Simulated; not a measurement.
Species: Ru4+. Configuration: [Ar] 3d10 4s1 4p6 4d5 (not the ground configuration). Calculated with a radial shooting solver on a logarithmic mesh with Libxc functionals: scalar-relativistic Kohn-Sham, PBEsol, spin-polarised, spherical densities, finite nucleus; open shells are filled with parallel spins first (spin-orbit coupling, left out, can overturn this in heavy ions); Fermi nuclear charge, rms radius 4.4809 fm.

X-ray form factor f0, the Fourier transform of the density (f0(0) = 40):

sin(theta)/lambda (1/angstrom),f0 (electrons)
0.05,39.581
0.1,38.389
0.15,36.594
0.2,34.426
0.25,32.113
0.3,29.839
0.4,25.839
0.5,22.761
0.6,20.430
0.8,16.912
1,13.950
1.25,10.807
1.5,8.509
2,6.099

Time and hardware: the run behind this took 0.19 s on one thread (processor not recorded).
